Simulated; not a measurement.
Born–Oppenheimer molecular dynamics of C2H7NOSi (12 atoms, charge 0, multiplicity 1). It starts from a relaxed structure.

The calculation used RKS B3LYP-D4/STO-3G.

```json
{
 "ensemble": "NVT, Nosé–Hoover chain",
 "time step": "0.5 fs",
 "steps asked": "393",
 "set temperature": "300 K",
 "thermostat": "time constant 100 fs, chain length 3 (defaults)",
 "seed": "152452"
}
```

Frames 1 fs apart, positions in Å, forces in eV/Å.

Velocities at 15.0 fs (Å/ps):

```
N -0.35 2.53 1.04
C -1.77 4.17 -0.41
Si 0.90 -1.69 -0.41
C 4.58 -2.23 -1.71
O 0.46 0.00 -1.52
H 2.20 -4.62 3.29
H -3.99 3.02 6.83
H -19.47 1.43 9.10
H -3.64 13.83 2.98
H -10.38 -1.44 -12.87
H -13.81 0.54 11.95
H -11.83 -24.06 25.08
```

```xyz
12
Properties=species:S:1:pos:R:3:forces:R:3 time_fs=15.0 energy_less_start_eV=0.205 T=145
N -0.722 1.300 0.006 -0.68 0.99 0.71
C -0.075 -0.024 -0.056 -0.48 -1.63 -0.87
Si 1.463 -0.519 0.775 -0.51 1.32 2.13
C -0.825 -0.861 -0.868 0.08 1.04 0.35
O -1.985 -0.350 -1.432 0.04 0.76 0.52
H -0.034 2.014 -0.341 0.11 0.34 -0.36
H -0.862 1.615 1.023 -0.05 -0.45 -0.54
H 1.599 -1.884 0.623 0.28 -1.84 -0.18
H 1.375 -0.192 2.232 0.14 -0.23 -1.08
H 2.607 0.125 0.260 0.80 0.51 -0.37
H -0.584 -1.905 -1.137 0.05 0.09 0.12
H -1.913 0.633 -0.958 0.24 -0.90 -0.43
12
Properties=species:S:1:pos:R:3:forces:R:3 time_fs=16.0 energy_less_start_eV=0.205 T=145
N -0.722 1.302 0.007 -0.77 0.91 0.82
C -0.077 -0.021 -0.057 -0.36 -1.80 -0.82
Si 1.464 -0.521 0.775 -0.63 1.32 2.09
C -0.821 -0.863 -0.869 -0.18 1.45 0.45
O -1.985 -0.350 -1.433 0.10 0.33 0.53
H -0.031 2.011 -0.339 0.12 0.42 -0.36
H -0.866 1.616 1.027 0.02 -0.46 -0.64
H 1.581 -1.892 0.631 0.30 -1.73 -0.16
H 1.372 -0.179 2.229 0.18 -0.26 -1.10
H 2.601 0.126 0.246 0.81 0.45 -0.35
H -0.598 -1.905 -1.125 0.21 -0.24 0.00
H -1.924 0.605 -0.934 0.21 -0.40 -0.46
12
Properties=species:S:1:pos:R:3:forces:R:3 time_fs=17.0 energy_less_start_eV=0.166 T=175
N -0.723 1.306 0.009 -0.66 0.82 0.56
C -0.079 -0.019 -0.058 -0.22 -1.82 -0.71
Si 1.464 -0.522 0.776 -0.47 0.85 1.65
C -0.816 -0.864 -0.871 -0.39 1.61 0.46
O -1.984 -0.349 -1.434 0.14 -0.25 0.41
H -0.027 2.013 -0.341 0.00 0.35 -0.27
H -0.870 1.612 1.025 0.06 -0.37 -0.45
H 1.566 -1.915 0.638 0.28 -1.08 -0.09
H 1.371 -0.169 2.217 0.20 -0.23 -0.89
H 2.602 0.131 0.228 0.60 0.27 -0.22
H -0.609 -1.907 -1.112 0.33 -0.42 -0.08
H -1.933 0.574 -0.916 0.14 0.27 -0.36
12
Properties=species:S:1:pos:R:3:forces:R:3 time_fs=18.0 energy_less_start_eV=0.144 T=191
N -0.725 1.310 0.011 -0.40 0.70 0.00
C -0.082 -0.018 -0.060 -0.06 -1.70 -0.55
Si 1.465 -0.522 0.777 -0.15 0.15 0.91
C -0.812 -0.863 -0.871 -0.56 1.42 0.35
O -1.984 -0.349 -1.435 0.17 -0.83 0.22
H -0.023 2.017 -0.345 -0.21 0.18 -0.11
H -0.873 1.605 1.019 0.07 -0.20 -0.04
H 1.553 -1.949 0.644 0.25 -0.19 0.00
H 1.371 -0.161 2.196 0.20 -0.14 -0.46
H 2.609 0.139 0.208 0.25 0.02 -0.03
H -0.618 -1.912 -1.101 0.38 -0.36 -0.11
H -1.940 0.544 -0.900 0.06 0.94 -0.19
12
Properties=species:S:1:pos:R:3:forces:R:3 time_fs=19.0 energy_less_start_eV=0.174 T=169
N -0.727 1.315 0.013 -0.12 0.50 -0.63
C -0.084 -0.019 -0.063 0.14 -1.44 -0.33
Si 1.465 -0.523 0.778 0.20 -0.54 0.01
C -0.808 -0.861 -0.872 -0.70 0.95 0.15
O -1.983 -0.349 -1.436 0.19 -1.16 0.09
H -0.021 2.023 -0.351 -0.41 0.00 0.06
H -0.876 1.596 1.013 0.05 0.01 0.44
H 1.543 -1.985 0.650 0.23 0.66 0.08
H 1.374 -0.154 2.170 0.18 -0.01 0.12
H 2.618 0.146 0.187 -0.12 -0.24 0.18
H -0.622 -1.921 -1.090 0.38 -0.08 -0.09
H -1.947 0.524 -0.887 0.00 1.35 -0.09
12
Properties=species:S:1:pos:R:3:forces:R:3 time_fs=20.0 energy_less_start_eV=0.234 T=123
N -0.729 1.319 0.015 0.03 0.22 -1.05
C -0.087 -0.021 -0.066 0.36 -1.07 -0.07
Si 1.466 -0.524 0.780 0.46 -1.07 -0.87
C -0.805 -0.859 -0.872 -0.85 0.36 -0.08
O -1.982 -0.350 -1.437 0.17 -1.10 0.15
H -0.024 2.029 -0.355 -0.51 -0.09 0.17
H -0.878 1.587 1.011 0.06 0.17 0.75
H 1.535 -2.015 0.657 0.23 1.26 0.14
H 1.378 -0.147 2.146 0.15 0.15 0.73
H 2.626 0.152 0.169 -0.42 -0.44 0.36
H -0.623 -1.930 -1.080 0.34 0.28 -0.06
H -1.954 0.517 -0.875 -0.02 1.33 -0.18
12
Properties=species:S:1:pos:R:3:forces:R:3 time_fs=21.0 energy_less_start_eV=0.279 T=89
N -0.731 1.325 0.016 -0.01 -0.10 -1.03
C -0.089 -0.024 -0.068 0.59 -0.64 0.20
Si 1.466 -0.525 0.781 0.59 -1.34 -1.49
C -0.803 -0.856 -0.873 -1.01 -0.15 -0.29
O -1.981 -0.352 -1.437 0.11 -0.70 0.37
H -0.031 2.035 -0.359 -0.45 -0.06 0.21
H -0.880 1.580 1.015 0.10 0.23 0.71
H 1.529 -2.033 0.665 0.23 1.58 0.16
H 1.384 -0.139 2.129 0.13 0.27 1.17
H 2.630 0.154 0.153 -0.59 -0.57 0.47
H -0.621 -1.937 -1.071 0.29 0.57 -0.04
H -1.961 0.522 -0.864 0.03 0.92 -0.45
12
Properties=species:S:1:pos:R:3:forces:R:3 time_fs=22.0 energy_less_start_eV=0.278 T=89
N -0.733 1.330 0.017 -0.23 -0.46 -0.58
C -0.090 -0.027 -0.071 0.81 -0.18 0.45
Si 1.467 -0.527 0.782 0.55 -1.31 -1.67
C -0.801 -0.853 -0.874 -1.16 -0.47 -0.43
O -1.980 -0.354 -1.437 0.01 -0.17 0.63
H -0.042 2.040 -0.360 -0.26 0.08 0.17
H -0.881 1.575 1.026 0.17 0.20 0.32
H 1.526 -2.035 0.674 0.24 1.59 0.16
H 1.391 -0.129 2.123 0.12 0.30 1.27
H 2.629 0.150 0.142 -0.62 -0.60 0.50
H -0.616 -1.939 -1.062 0.24 0.68 -0.07
H -1.968 0.536 -0.858 0.13 0.35 -0.75
12
Properties=species:S:1:pos:R:3:forces:R:3 time_fs=23.0 energy_less_start_eV=0.238 T=121
N -0.735 1.334 0.017 -0.53 -0.82 0.04
C -0.091 -0.030 -0.073 0.96 0.27 0.65
Si 1.468 -0.529 0.782 0.36 -0.97 -1.36
C -0.800 -0.851 -0.875 -1.26 -0.54 -0.47
O -1.979 -0.356 -1.437 -0.11 0.29 0.78
H -0.056 2.045 -0.360 -0.01 0.26 0.08
H -0.880 1.572 1.041 0.24 0.14 -0.21
H 1.524 -2.023 0.685 0.25 1.28 0.13
H 1.399 -0.115 2.128 0.12 0.22 1.00
H 2.622 0.140 0.137 -0.49 -0.54 0.44
H -0.609 -1.934 -1.054 0.21 0.58 -0.13
H -1.973 0.553 -0.858 0.25 -0.17 -0.96
12
Properties=species:S:1:pos:R:3:forces:R:3 time_fs=24.0 energy_less_start_eV=0.187 T=160
N -0.737 1.338 0.017 -0.73 -1.11 0.54
C -0.091 -0.034 -0.075 1.02 0.66 0.76
Si 1.469 -0.531 0.782 0.04 -0.33 -0.68
C -0.801 -0.849 -0.876 -1.27 -0.38 -0.40
O -1.978 -0.358 -1.437 -0.25 0.57 0.76
H -0.069 2.054 -0.359 0.21 0.38 0.00
H -0.877 1.570 1.053 0.28 0.08 -0.63
H 1.525 -1.999 0.697 0.27 0.69 0.09
H 1.408 -0.100 2.143 0.13 0.06 0.47
H 2.610 0.126 0.135 -0.22 -0.39 0.30
H -0.599 -1.924 -1.046 0.18 0.29 -0.22
H -1.976 0.568 -0.868 0.36 -0.51 -0.99
12
Properties=species:S:1:pos:R:3:forces:R:3 time_fs=25.0 energy_less_start_eV=0.158 T=183
N -0.740 1.342 0.017 -0.73 -1.24 0.71
C -0.091 -0.036 -0.076 0.98 0.98 0.79
Si 1.470 -0.534 0.781 -0.35 0.50 0.15
C -0.802 -0.847 -0.878 -1.17 -0.08 -0.23
O -1.977 -0.360 -1.436 -0.39 0.63 0.56
H -0.081 2.065 -0.357 0.28 0.33 -0.02
H -0.871 1.569 1.060 0.26 0.06 -0.79
H 1.529 -1.968 0.711 0.28 -0.15 0.04
H 1.419 -0.084 2.163 0.12 -0.14 -0.14
H 2.596 0.107 0.136 0.14 -0.18 0.09
H -0.588 -1.912 -1.042 0.15 -0.10 -0.32
H -1.976 0.579 -0.887 0.42 -0.61 -0.86
12
Properties=species:S:1:pos:R:3:forces:R:3 time_fs=26.0 energy_less_start_eV=0.168 T=175
N -0.744 1.344 0.018 -0.52 -1.21 0.50
C -0.089 -0.038 -0.076 0.84 1.19 0.73
Si 1.471 -0.536 0.781 -0.73 1.36 0.91
C -0.804 -0.845 -0.880 -0.93 0.19 0.00
O -1.977 -0.361 -1.434 -0.53 0.47 0.23
H -0.090 2.080 -0.357 0.21 0.12 0.02
H -0.863 1.568 1.059 0.18 0.08 -0.63
H 1.535 -1.939 0.724 0.29 -1.06 -0.01
H 1.431 -0.069 2.181 0.11 -0.30 -0.66
H 2.583 0.087 0.137 0.53 0.06 -0.14
H -0.576 -1.900 -1.040 0.11 -0.42 -0.40
H -1.972 0.584 -0.914 0.43 -0.48 -0.58
```

Of the whole run (196 fs, mean temperature of the second half 203 K): The conserved energy stayed within 0.31 meV per atom of its start (net change 0.23 meV per atom), so the integration is sound. The mean temperature of the second half is 32 % below the set value. A run of 0.2 ps of so small a system gives no equilibrium averages. Limits of this set-up: minimal basis.

Time of the run: 12 min on 1 thread of Arm Neoverse V1, with other jobs on the host, peak memory 0.2 GiB.
